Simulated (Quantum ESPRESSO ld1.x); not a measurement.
Results of a calculation; reference values are marked as such.
Np+, configuration [Hg] 5f4.25 6p5.75 6d1 7s1 (fractional occupations, a model configuration). Code: ld1.x of Quantum ESPRESSO 7.5. Model: Dirac Kohn-Sham, PW86 exchange with PBE correlation, spin-unpolarised, spherical densities, point nucleus; open shells are shared between the two j in proportion to 2j + 1.

Spin-orbit splittings of the eigenvalues, e(l+1/2) - e(l-1/2), with zeta = 2 splitting/(2l+1) and mean radii in bohr:

shell  occ.  splitting (eV)  zeta (eV)  <r> j=l-1/2  <r> j=l+1/2
2p        6            4042       2695      0.04493      0.05531
3p        6           934.2      622.8       0.1359       0.1545
3d       10           188.1      75.26       0.1332       0.1387
4p        6           244.6      163.1       0.3125       0.3491
4d       10           44.81      17.92       0.3456       0.3565
4f       14           11.79      3.367       0.3448       0.3502
5p        6           58.27      38.85       0.6798       0.7584
5d       10           8.672      3.469       0.8470       0.8747
5f     4.25          0.9551     0.2729        1.392        1.439
6p     5.75           9.434      6.289        1.615        1.857
6d        1          0.5905     0.2362        2.861        3.005

The calculation behind this took 0.96 s (wall time) on one thread (processor not recorded).
